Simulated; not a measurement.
Reaction (redistribution): `BN([SiH3])[SiH2]C` + `C=[CH][AlH][OH]` → `C[SiH2][AlH][OH]` + `BN([SiH3])C=C`

Program: an electronic-structure code. Geometries: PBE0-D4/def2-TZVP. ΔE: electronic, gas phase. CCSD(T)/CBS adds triple-zeta CCSD(T) − MP2 to the extrapolated MP2 energy (def2 sets, frozen cores). DFT in def2-TZVPP. Each species was taken in one conformer, which may not be the lowest.

Task: Is it downhill or uphill in electronic energy at CCSD(T)/CBS, and by how much? (Estimate.)

Result: Computed: Uphill: ΔE = +100.5 kJ/mol.

Task: What do these levels give: LDA (SPW92), r2SCAN-D4, r2SCANh-D4, CAM-B3LYP-D4, MP2/def2-SVP, CCSD(T)/def2-SVP? (Best estimate.)

Result: Computed: LDA (SPW92) 59.7, r2SCAN-D4 90.0, r2SCANh-D4 91.6, CAM-B3LYP-D4 97.1, MP2/def2-SVP 90.8, CCSD(T)/def2-SVP 82.5 kJ/mol.

Largest T1 diagnostic among the species: 0.013.

The D4 term adds +3.3 kJ/mol with B3LYP and +1.9 kJ/mol with PBE0; it sums over pairs of atoms, weighted by their polarisabilities, and B3LYP, whose exchange is more repulsive, gets the larger term. At CCSD(T), def2-SVP lies −18.1 kJ/mol from the extrapolated value and def2-TZVPP −1.9 kJ/mol.

B3LYP here is the variant with VWN-RPA as its local correlation; programs differ in this.

Wall-clock times of runs on species here: PBE0-D4/def2-TZVP vibrational analysis (4 runs), 81 s to 6.6 min each. They ran on 2 threads of various AMD EPYC and Intel Xeon processors, plus one NVIDIA H100 GPU for 2 of the runs. Shared hosts and GPUs; development build.
